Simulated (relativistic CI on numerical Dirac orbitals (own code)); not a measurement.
Method of calculation: Dirac-Coulomb-Breit CI, orbitals from a KLI potential per configuration, QED by a radiative potential, unscaled Slater integrals (own radial code, finite nucleus).

Configuration list (outside the closed core [Ar]): 3d10 4s, 3d10 4p, 3d10 4d, 3d10 4f, 3d10 5s, 3d10 5p, 3d10 5d, 3d10 5f, 3d10 5g, 3d9 4p2, 3d9 4s2, 3d8 4s 4p2, 3d10 6s, 3d9 4p 4d, 3d10 6p, 3d10 6d, 3d9 4s 4p, 3d9 4p 4f, 3d10 6f, 3d8 4s 4d2, 3d9 4d2, 3d8 4s 4f2, 3d10 7s, 3d9 4d 4f, 3d9 4s 4d, 3d9 4f2, 3d10 8s, 3d9 4s 4f, 3d8 4s2 4p, 3d9 4s 5s, 3d8 4s2 4d, 3d9 4s 5p, 3d8 4s2 4f, 3d8 4s 4p 4d, 3d9 4s 5d, 3d9 4s 5f. Levels of other configurations are missing.

At this charge energies of transitions that change n are usually good to better than 1 %, and those within a shell (Δn = 0) to a few per cent.

Outline of the computed level scheme of Cf LXX. Lowest level of each configuration: 3d10 4s 2S_1/2 at 0.00 eV; 3d10 4p 2P°_1/2 at 166.97 eV; 3d10 4d 2D_3/2 at 857.02 eV; 3d10 4f 2F°_5/2 at 1190.51 eV; 3d10 5s 2S_1/2 at 2198.27 eV; 3d10 5p 2P°_1/2 at 2279.19 eV; 3d10 5d 2D_3/2 at 2609.95 eV; 3d10 5f 2F°_5/2 at 2763.66 eV; 3d10 5g 2G_7/2 at 2839.11 eV.

Some strong electric-dipole decays among the lowest 16 levels: 3d10 5g 2G_9/2 → 3d10 4f 2F°_7/2 (1.1e+14 s⁻¹); 3d10 5g 2G_7/2 → 3d10 4f 2F°_5/2 (1.1e+14 s⁻¹); 3d10 5f 2F°_7/2 → 3d10 4d 2D_5/2 (6.4e+13 s⁻¹); 3d10 5f 2F°_5/2 → 3d10 4d 2D_3/2 (5.9e+13 s⁻¹); 3d10 5s 2S_1/2 → 3d10 4p 2P°_3/2 (4.1e+13 s⁻¹); 3d10 5d 2D_5/2 → 3d10 4p 2P°_3/2 (3.2e+13 s⁻¹); 3d10 5p 2P°_1/2 → 3d10 4s 2S_1/2 (2.7e+13 s⁻¹); 3d10 5p 2P°_1/2 → 3d10 4d 2D_3/2 (2.2e+13 s⁻¹).

LS names give the leading component of a level, which can be under half, so a name can repeat, a term be missing and a line seem to break the LS rules.

Time and hardware: the calculation behind this took 4.7 s on one thread (processor not recorded).
